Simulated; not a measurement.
An input meant for Cd2H2F2⁺, that is (HCd-mu-F)2 with one electron fewer (charge 1, doublet).

```yaml
crystal:
  periodic: [false, false, false]
  atoms:
    - {symbol: Cd, position_ang: [-0.109834, -1.672016, 0.224488]}
    - {symbol: H, position_ang: [-0.219672, -3.309875, 0.448819]}
    - {symbol: F, position_ang: [-1.147104, -0.005935, -0.605364]}
    - {symbol: Cd, position_ang: [0.110381, 1.671906, -0.225024]}
    - {symbol: H, position_ang: [0.215606, 3.311060, -0.441988]}
    - {symbol: F, position_ang: [1.150633, 0.004851, 0.599058]}
basis:
  gaussian: {orbitals: def2-TZVP}
total_charge: 1
magnetization: {spin_polarized: true, initial_magnetization: 1}
hamiltonian: {xc: {name: HF}}
correlation: {active_space: {window: {electrons: 40, orbitals: 30}}}
scf: {omitted_lower_state_checks: [starts]}
output: {forces: true}
```

```sh
$ dft run in.yaml --threads 4 --pin off --events-out ev --progress --plain --max-ram 3916MiB
```

Output, abridged:

```
Error: invalid value for `correlation.active_space`: it starts from restricted Hartree–Fock orbitals; set hamiltonian.xc: hf without magnetization.spin_polarized
```

In the def2 sets Cd takes a core potential; there is no spin–orbit coupling.

The calculation behind this (6 atoms in its input) lasted 0.05 s of wall time on 4 threads of Arm Neoverse V1. The host was shared, so the time is rough. The program was a development build.
